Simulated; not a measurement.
A nucleus of charge 98.5 with 98 electrons, configuration [Rn] 5f10 7s2. Calculated with a radial shooting solver on a logarithmic mesh with Libxc functionals: Dirac Kohn-Sham, PBEsol, spin-unpolarised, spherical densities, finite nucleus; open shells fill j = l - 1/2 first; Fermi nuclear charge, rms radius 5.84 fm (estimated from 0.836 A^(1/3) + 0.57 fm).

Spin-orbit splittings of the eigenvalues, e(l+1/2) - e(l-1/2), with zeta = 2 splitting/(2l+1) and mean radii in bohr:

| shell | occ. | splitting (eV) | zeta (eV) | <r> j=l-1/2 | <r> j=l+1/2 |
|---|---|---|---|---|---|
| 2p | 6 | 5403 | 3602 | 0.04063 | 0.05179 |
| 3p | 6 | 1267 | 844.6 | 0.1239 | 0.1439 |
| 3d | 10 | 246.4 | 98.54 | 0.1236 | 0.1293 |
| 4p | 6 | 341.6 | 227.8 | 0.2834 | 0.3217 |
| 4d | 10 | 61.17 | 24.47 | 0.3158 | 0.3269 |
| 4f | 14 | 16.82 | 4.807 | 0.3104 | 0.3157 |
| 5p | 6 | 87.44 | 58.30 | 0.6024 | 0.6834 |
| 5d | 10 | 12.99 | 5.196 | 0.7499 | 0.7778 |
| 5f | 10 | 1.743 | 0.4981 | 1.134 | 1.177 |
| 6p | 6 | 13.67 | 9.111 | 1.435 | 1.707 |

Cost: the calculation behind this took 0.27 s (wall time) on one thread (processor not recorded).
